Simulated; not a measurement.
## A basis-limit estimate, worked out

An elementary step of CH₉NSi₂, singlet (CH₉NSi₂ ([CH3][SiH]([NH2])[SiH3]) → CH₆Si₂ ([CH2][SiH][SiH3]) + NH₃ (still joined by a long Si–N bond); bonds formed: N2–H4; bonds broken: C3–H4; bonds weakened to dative contacts: Si1–N2). “Start” is the structure reached by relaxing down from the saddle towards the reactants; PBE0-D4/def2-TZVP structures. The saddle:

```json
{"atom": "Si1", "x (Å)": "-0.4831", "y (Å)": "0.3405", "z (Å)": "-0.3229"}
{"atom": "N2", "x (Å)": "0.9244", "y (Å)": "1.2695", "z (Å)": "0.5644"}
{"atom": "C3", "x (Å)": "-1.4192", "y (Å)": "0.3199", "z (Å)": "1.1988"}
{"atom": "H4", "x (Å)": "0.0661", "y (Å)": "1.1396", "z (Å)": "1.3757"}
{"atom": "H5", "x (Å)": "-0.8457", "y (Å)": "1.3156", "z (Å)": "-1.3913"}
{"atom": "Si6", "x (Å)": "0.5084", "y (Å)": "-1.5790", "z (Å)": "-1.2250"}
{"atom": "H7", "x (Å)": "1.7830", "y (Å)": "0.7753", "z (Å)": "0.7863"}
{"atom": "H8", "x (Å)": "1.1398", "y (Å)": "2.2215", "z (Å)": "0.2837"}
{"atom": "H9", "x (Å)": "-2.3470", "y (Å)": "0.8893", "z (Å)": "1.2378"}
{"atom": "H10", "x (Å)": "-1.5064", "y (Å)": "-0.6258", "z (Å)": "1.7328"}
{"atom": "H11", "x (Å)": "1.0379", "y (Å)": "-2.4253", "z (Å)": "-0.1176"}
{"atom": "H12", "x (Å)": "-0.5012", "y (Å)": "-2.3684", "z (Å)": "-1.9798"}
{"atom": "H13", "x (Å)": "1.6432", "y (Å)": "-1.2727", "z (Å)": "-2.1430"}
```

Basis: def2-TZVPP and def2-QZVPP; cores frozen in the correlated methods.

Energies in eV:

| quantity | saddle | start |
| --- | --- | --- |
| Hartree–Fock, triple zeta (X = 3) | -18378.37605 | -18381.77418 |
| Hartree–Fock, quadruple zeta (X = 4) | -18378.99403 | -18382.40155 |
| MP2 correlation, X = 3 | -18.36727 | -17.72466 |
| MP2 correlation, X = 4 | -19.61145 | -18.96342 |
| CCSD(T) correlation, X = 3 | -20.66907 | -20.06940 |

Task: Work out the barrier at the basis limit: extrapolate Hartree–Fock as E(X) = E∞ + A exp(−7.88 √X) and the MP2 correlation as E(X) = E∞ + B X^−2.97 (the exponents that Neese and Valeev fitted for def2-TZVPP and QZVPP), then add CCSD(T) − MP2 in triple zeta.

Result: Each step is linear, so take the differences first (saddle − start): Hartree–Fock 3.39813 (X = 3) and 3.40752 (X = 4); MP2 correlation -0.64261 and -0.64803; CCSD(T) correlation -0.59967.
Two points give E∞ = E(4) + w [E(4) − E(3)], with w = 1/(exp(7.88 (2 − √3)) − 1) = 0.1377 for Hartree–Fock and w = 1/((4/3)^2.97 − 1) = 0.7407 for the correlation.
Hartree–Fock: 3.40752 + 0.1377 × 0.00939 = 3.4088 eV.
MP2 correlation: -0.64803 + 0.7407 × (-0.00542) = -0.6520 eV.
CCSD(T) − MP2: -0.59967 − (-0.64261) = 0.0429 eV.
Sum: 3.4088 + (-0.6520) + 0.0429 = 2.7997 eV, or 64.56 kcal/mol. Plain CCSD(T) in triple zeta gives 2.7985 eV, so the larger basis shifts the result by 0.0012 eV.

No T1 diagnostic of these runs exceeds 0.015.

Labels in which every atom is bracketed show which atoms are joined, not bond orders.

For scale, one of the runs: CCSD(T)/def2-TZVPP, 272 basis functions, launched by `dft run in.yaml --threads 4 --pin off --events-out ev --progress --plain --max-ram 9574MiB`. Time: 2.5 min of wall clock on 4 CPU threads of an Arm Neoverse V2; the host was shared. Peak host memory: 6.8 GiB.
